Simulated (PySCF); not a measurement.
Species: C3H7FGeO2.
SMILES: `FC[C@@H]1C[O][GeH2][O]1`

The closed-shell ground state was solved at several levels (PySCF, density fitting, gas phase). One conformer (not necessarily the lowest) at the PBE0-D3(BJ)/def2-SVP geometry, without solvent, vibrations or thermal averaging. Relativistic effects, spin–orbit coupling among them, are left out although an element past zinc is present.

| level | basis functions | total energy (Eh) | HOMO (eV) | LUMO (eV) | gap (eV) | dipole (D) |
| --- | --- | --- | --- | --- | --- | --- |
| B3LYP/pcJ-1 (pcSseg-1 on Ge) | 273 | -2445.6780 | -7.67 | -0.23 | 7.44 | 1.77 |
| CAM-B3LYP/def2-SVPD | 223 | -2445.3133 | -9.46 | 0.57 | 10.03 | 1.99 |
| PBE0/pcSseg-1 | 178 | -2444.9249 | -7.93 | 0.00 | 7.93 | 1.81 |

**Question.** What might B97-2/pcSseg-1 (178 basis functions) give for the same quantities?

**Answer.** Total energy -2445.9974 Eh, HOMO -7.65 eV, LUMO 0.00 eV, gap 7.65 eV, dipole 1.81 D.

**Question.** Over all these levels, which gives the widest orbital gap and which the narrowest?

**Answer.** CAM-B3LYP/def2-SVPD (range-separated hybrid) has the widest, 10.03 eV, and B3LYP/pcJ-1 (pcSseg-1 on Ge) (global hybrid, 20 % exact exchange) the narrowest, 7.44 eV. Functional and basis both differ between the two, so the spread mixes both effects.

**Question.** How far do the dipole and the HOMO energy spread over the levels?

**Answer.** The dipole runs from 1.77 to 1.99 D (mean 1.84 D) and the HOMO from -9.46 to -7.65 eV.

Cost: 4 timed runs behind this (inputs of 14 atoms) needed 23 s to 4.6 min of wall time each, on one thread of Arm Neoverse V1. Of these: B97-2/pcSseg-1 NMR shielding, 23 s; PBE0/pcSseg-1 NMR shielding, 31 s; TDDFT CAM-B3LYP/def2-SVPD, 4.6 min. The times give a sense of scale, and aren't a controlled comparison. The hosts were shared, so the times are rough.
